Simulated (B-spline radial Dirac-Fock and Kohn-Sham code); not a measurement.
These are calculated numbers from a radial finite-basis atomic code; the model is ΔSCF Dirac-Fock with Breit, self-energy and vacuum polarisation, finite nucleus, configuration average. Free neutral atoms.

Q: Order these X-ray lines by photon energy, lowest first.
A. Rb Kβ3
B. Pb Lβ5
C. At Lγ3
D. Re Lβ6
E. Gd Lγ1
F. Mn Kβ1

A: F (6487.6 eV), E (7778.7 eV), D (9904.2 eV), B (13016.6 eV), A (14948.1 eV), C (16729.4 eV).
